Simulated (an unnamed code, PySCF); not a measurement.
C2H7NOSi2, SMILES O[SiH2]C1=NC[SiH2]1. Atoms are numbered in the order given.

```xyz
13

O     -0.8192    -2.5197     0.0000
Si     0.6561    -1.7514     0.0000
C      0.1922     0.0841     0.0000
N     -1.0848     0.3303     0.0000
C     -1.2164     1.8168     0.0000
Si     0.7027     1.9175     0.0000
H     -1.5202    -1.8413     0.0000
H      1.4646    -2.0770     1.2090
H      1.4646    -2.0770    -1.2090
H     -1.7659     2.1669    -0.8892
H     -1.7659     2.1669     0.8892
H      1.3863     2.4572     1.2124
H      1.3863     2.4572    -1.2124
```

Geometry: B3LYP-D3(BJ)/def2-SVP. The structure was generated by enumeration, and PubChem lists no compound with its InChIKey, so it may never have been made. One conformer was computed; it need not be the lowest.

Two levels are set side by side: PBE-D3(BJ)/def2-SVP (unnamed code) and B3LYP-D3(BJ)/def2-SVP (unnamed code). Each level has its own optimised geometry; the coordinates shown are those of the second. Frequencies come from the Hessian of PySCF at each geometry. Differences are taken from unrounded values.

```csv
quantity,B3LYP-D3(BJ)
mean bond length (Å),1.486
bond O1–Si2 (Å),1.663
bond Si2–C3 (Å),1.893
bond C3–N4 (Å),1.301
bond C3–Si6 (Å),1.903
bond N4–C5 (Å),1.492
bond C5–Si6 (Å),1.922
bond O1–H7 (Å),0.976
bond Si2–H8 (Å),1.490
bond Si2–H9 (Å),1.490
bond C5–H10 (Å),1.102
bond C5–H11 (Å),1.102
bond Si6–H12 (Å),1.493
bond Si6–H13 (Å),1.493
highest harmonic wavenumber (cm⁻¹),3687
mean harmonic wavenumber (cm⁻¹),1146
zero-point energy (kcal/mol),54.06
```

### Question
What does PBE-D3(BJ) give, and how far is it from B3LYP-D3(BJ)? (Estimate from the structure and the level; the computed values follow.)

### Answer

| quantity | PBE-D3(BJ) | PBE-D3(BJ) minus B3LYP-D3(BJ) |
|---|---|---|
| mean bond length (Å) | 1.496 | 0.010 |
| bond O1–Si2 (Å) | 1.675 | 0.012 |
| bond Si2–C3 (Å) | 1.902 | 0.009 |
| bond C3–N4 (Å) | 1.312 | 0.011 |
| bond C3–Si6 (Å) | 1.909 | 0.006 |
| bond N4–C5 (Å) | 1.493 | 0.000 |
| bond C5–Si6 (Å) | 1.929 | 0.007 |
| bond O1–H7 (Å) | 0.990 | 0.014 |
| bond Si2–H8 (Å) | 1.505 | 0.014 |
| bond Si2–H9 (Å) | 1.505 | 0.014 |
| bond C5–H10 (Å) | 1.110 | 0.008 |
| bond C5–H11 (Å) | 1.110 | 0.008 |
| bond Si6–H12 (Å) | 1.507 | 0.014 |
| bond Si6–H13 (Å) | 1.507 | 0.014 |
| highest harmonic wavenumber (cm⁻¹) | 3474 | -212 |
| mean harmonic wavenumber (cm⁻¹) | 1110 | -36 |
| zero-point energy (kcal/mol) | 52.36 | -1.69 |

GGA bonds tend to be longer and softer than those of functionals with exact exchange. Differences between two approximate levels are no errors against the true value.
